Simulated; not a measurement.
Consider the redistribution: `CC[SiH2][AlH2]` + `F[SiH2]O[SiH3]` → `[AlH2][SiH2]O[SiH3]` + `CC[SiH2]F`.

Computed with an electronic-structure code on PBE0-D4/def2-TZVP structures; ΔE is electronic, products minus reactants. CCSD(T)/CBS adds triple-zeta CCSD(T) − MP2 to the extrapolated MP2 energy (def2 sets, frozen cores). This one scheme is used for every species. DFT in def2-TZVPP. Each species was taken in one conformer, which may not be the lowest.

| level | ΔE (eV) |
| --- | --- |
| ωB97X-V | 0.26 |
| ωB97M-V | 0.27 |

(1) What does CCSD(T)/CBS give? (Best estimate.)

Largest T1 diagnostic among the species: 0.012.

## Answers

(1) The calculation gave: +0.29 eV. The listed levels differ from it by -0.03, -0.02 eV.

In def2-TZVPP, CCSD(T) changes the Hartree–Fock value by +0.05 eV (the triples alone add +0.01 eV) and MP2 changes it by +0.06 eV.

CCSD(T)/CBS has its own doubt, a few kJ/mol and more with outer-core shells, so smaller differences from it don't rank the levels.

Wall times of runs on species here: PBE0-D4/def2-TZVP vibrational analysis (2 runs), 1.7 to 2.1 min each. They ran on 2 threads of AMD EPYC 7R13 (where recorded), plus one NVIDIA H100 GPU for one of the runs. Some shared hosts and GPUs; development build.
